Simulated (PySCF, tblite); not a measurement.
Compound: C₆H₁₂BO (doublet state).
Geometry (GFN2-xTB, Å), atoms numbered from 1 in this order:
```xyz
20
C6H12BO angstrom
C      2.611    0.237    0.403
B      1.526    0.269   -0.731
C      0.232   -0.644   -0.664
C      0.130   -1.737    0.346
O     -0.942   -1.200    1.035
C     -1.043   -0.125    0.074
C     -0.909    1.230    0.751
C     -2.329   -0.221   -0.731
H      2.224   -0.060    1.376
H      3.365   -0.507    0.138
H      3.145    1.179    0.515
H      1.687    0.931   -1.688
H     -0.010   -0.982   -1.678
H      0.874   -2.305    0.875
H     -0.034    1.246    1.396
H     -0.806    2.007   -0.002
H     -1.791    1.429    1.356
H     -2.310    0.500   -1.544
H     -3.185   -0.015   -0.091
H     -2.440   -1.222   -1.141
```

Jobs on this species (20 atoms, 61 electrons) with PySCF (density fitting) and tblite. Hardware of each: one thread, Arm Neoverse V2 (aarch64), shared host. Times come from a shared host and carry two figures at best.

```csv
level and settings,work,basis functions,SCF cycles,wall time
GFN2-xTB,L-BFGS relaxation,–,–,–
GFN2-xTB,Hessian by finite differences,–,–,–
"UKS B3LYP, pcH-1 on B C H O, non-relativistic, mean-field spin-orbit, GIAO","unrestricted SCF, g, hyperfine, density and orbital grids written",320,?,?
```

Q: Fill in the missing figures.

A: 
- UKS B3LYP, pcH-1 on B C H O, non-relativistic, mean-field spin-orbit, GIAO; unrestricted SCF, g, hyperfine, density and orbital grids written: 87 s, 13 SCF cycles
